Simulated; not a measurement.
A nudged elastic band was laid between two geometries of Cl4FHTi (7 atoms, charge 0, multiplicity 1).

These are results of an electronic-structure code, RKS BHLYP-D4/def2-SVP, not measurements.

```yaml
movable_images: 7
climbing_image: yes
spring: 5.0 eV/Å²
optimiser: quadratic models (default)
start_path: through a guess of the saddle point
force_threshold: 0.03 eV/Å
iteration_limit: 60
end_points: relaxed
```

Image 0:

```xyz
7
Properties=species:S:1:pos:R:3
Ti 0.008 0.000 0.040
Cl 0.296 0.000 2.234
Cl 2.054 0.000 -0.628
Cl -0.759 1.822 -0.831
Cl -0.758 -1.823 -0.831
F -2.268 0.000 0.990
H -2.084 0.001 1.893
```

Image 8:

```xyz
7
Properties=species:S:1:pos:R:3
Ti -0.516 0.000 -0.621
Cl -0.096 0.000 3.555
Cl 1.507 0.000 0.099
Cl -0.874 1.763 -1.804
Cl -0.873 -1.764 -1.803
F -1.596 0.000 0.727
H -1.063 0.000 2.716
```

Problem. Which bonds break or form, and what moves?

Solution. Bonds broken: Ti1–Cl2, F6–H7. Bonds formed: Cl2–H7. Cl4FHTi becomes Cl3FTi + ClH.

Problem. What energy profile does the band end with?

Solution. The run converged. The highest image is number 3 of 0 to 8, 14.8 kcal/mol above the first end and 18.9 kcal/mol above the last; the last end lies 4.1 kcal/mol below the first. A vibrational analysis at the climbing image gives one clearly imaginary mode, 802i cm⁻¹, and a faint second one (23i cm⁻¹) that may be numerical noise or a soft torsion: probably a first-order saddle point. The orbitals stay closed-shell, which can raise the energy where a bond breaks towards radicals; this wasn't checked here.

| image | path coordinate (Å) | energy (kcal/mol) | Ti1–Cl2 (Å) | F6–H7 (Å) | Cl2–H7 (Å) |
| --- | --- | --- | --- | --- | --- |
| 0 | 0.00 | 0.0 | 2.21 | 0.92 | 2.40 |
| 1 | 0.41 | 1.3 | 2.27 | 0.93 | 2.10 |
| 2 | 0.83 | 6.7 | 2.38 | 0.98 | 1.81 |
| 3 | 1.24 | 14.8 | 2.56 | 1.23 | 1.46 |
| 4 | 1.63 | 9.4 | 2.76 | 1.63 | 1.31 |
| 5 | 2.01 | 5.0 | 3.07 | 1.85 | 1.29 |
| 6 | 2.40 | 0.7 | 3.45 | 1.94 | 1.28 |
| 7 | 2.78 | -3.0 | 3.82 | 2.00 | 1.28 |
| 8 | 3.17 | -4.1 | 4.20 | 2.06 | 1.28 |

Problem. What is the geometry of the highest image?

Solution. 
```xyz
7
Properties=species:S:1:pos:R:3
Ti -0.353 0.000 -0.046
Cl 0.058 0.000 2.485
Cl 1.814 0.000 -0.218
Cl -0.856 1.748 -1.186
Cl -0.856 -1.749 -1.185
F -1.989 0.000 0.988
H -1.330 0.000 2.031
```

The band took 14 iterations and about 22 core-minutes.

Run time: 5.7 min on 4 threads of Arm Neoverse V1, with other jobs on the host, peak memory 0.39 GiB.
